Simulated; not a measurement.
An input meant for C6HMoNO5⁺, that is Mo(CNH)(CO)5 with one electron fewer (charge 1, doublet; atoms displaced at random, 0.08 Å in each coordinate).

```yaml
crystal:
  periodic: [false, false, false]
  atoms:
    - {symbol: Mo, position_ang: [-0.107421, -0.031621, -0.388977]}
    - {symbol: C, position_ang: [-0.041583, 0.058500, 1.800359]}
    - {symbol: N, position_ang: [-0.003883, -0.210041, 2.841871]}
    - {symbol: H, position_ang: [-0.095616, 0.014470, 3.936440]}
    - {symbol: C, position_ang: [-0.101063, -0.011462, -2.242594]}
    - {symbol: O, position_ang: [-0.061915, -0.277861, -3.359252]}
    - {symbol: C, position_ang: [2.008296, -0.009152, -0.301058]}
    - {symbol: O, position_ang: [3.286948, -0.050601, -0.304609]}
    - {symbol: C, position_ang: [-2.150135, -0.192492, -0.342073]}
    - {symbol: O, position_ang: [-3.159435, -0.123113, -0.479021]}
    - {symbol: C, position_ang: [-0.158810, 2.089356, -0.231294]}
    - {symbol: O, position_ang: [-0.046733, 3.294956, -0.410875]}
    - {symbol: C, position_ang: [0.030129, -1.947163, -0.319642]}
    - {symbol: O, position_ang: [-0.021416, -3.217907, -0.106640]}
basis:
  gaussian: {orbitals: def2-TZVPP, fitting: {mean_field: def2-universal-jkfit}}
total_charge: 1
magnetization: {spin_polarized: true, initial_magnetization: 1}
hamiltonian: {xc: {name: wB97M-V}}
scf: {max_iter: 3}
output: {forces: true}
```

```sh
$ dft run in.yaml --threads 2 --pin off --events-out ev --progress --plain --max-ram 32768MiB --backend cuda --devices 0, --max-vram 18GiB
```

Question: Predict how the program answers.

Answer: The program refused the input. The input holds a key that doesn't belong there.
```
Error: invalid value for `basis.gaussian`: such a run doesn't read scf.max_iter; remove what it names
```

Run time: the run behind this (14 atoms in its input) lasted 0.15 s of wall time on one NVIDIA H100 GPU, with 2 threads of AMD EPYC 7R13. The host and GPU were shared with other jobs. The program was a development build.
